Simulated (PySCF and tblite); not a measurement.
Results of a calculation; reference values are marked as such.
System: C₆H₈F₂, numbered as in [CH2:1]=[CH:2][C:3]1([CH:4]([F:5])[F:6])[CH2:7][CH2:8]1.

Geometries: GFN2-xTB; energies: BP86/pcSseg-1 + D3(BJ); zero-point and thermal terms from GFN2-xTB harmonic modes (soft modes blended into free rotors). Rate constants are transition-state-theory values, counting equivalent paths, without tunnelling. Run with tblite and PySCF.

(1) Estimate the barrier and the room-temperature rate of the rotation about the C3–C4 bond (torsion C2–C3–C4–F5 from 59° to 183°, rising).

Results:

(1) The electronic barrier is 4.2 kcal/mol and ΔG‡(298 K) 5.1 kcal/mol, over a C1 saddle with an imaginary mode of 62i cm⁻¹ (GFN2-xTB). With 2 equivalent paths, k is 2.4×10⁹ s⁻¹, a mean lifetime of the start of 420 ps against this motion. The end lies 0.2 kcal/mol above the start in free energy.

Time and hardware: the calculation behind this (16 atoms in its input) took 92 s of wall time on one thread of Arm Neoverse V2, with a peak memory of 0.62 GiB. The host was shared, so the time is rough.
